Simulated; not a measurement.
Q: Coherent X-ray form factor from a spherical all-electron density. Calculated with a radial shooting solver on a logarithmic mesh with Libxc functionals: scalar-relativistic Kohn-Sham, Wu-Cohen GGA, spin-polarised, spherical densities, finite nucleus; Fermi nuclear charge, rms radius of each element as measured or else 0.836 A^(1/3) + 0.57 fm.

sin(theta)/lambda (1/angstrom)  f0 (electrons)
0.05                                    61.917
0.1                                     61.669
0.15                                    61.259
0.2                                     60.692
0.25                                    59.975
0.3                                     59.118
0.4                                     57.025
0.5                                     54.509
0.6                                     51.676
0.8                                     45.498
1                                       39.274
1.25                                    32.257
1.5                                     26.560
2                                       19.127

The species is in the configuration that NIST lists as its ground one. Which atom or ion scatters so?

A: The californium ion Cf36+, [Kr] 4d10 4f14 5s2. Extrapolating in s^2 from the first two rows gives f0(0) = 62.0, near the electron count 62; among species with that count, the fall with angle is slower the higher Z, and the table is that of Z = 98; from so few rows the species is fixed only to a neighbour or two.

Timing: the run behind this needed 0.31 s of wall time on one thread (processor not recorded).
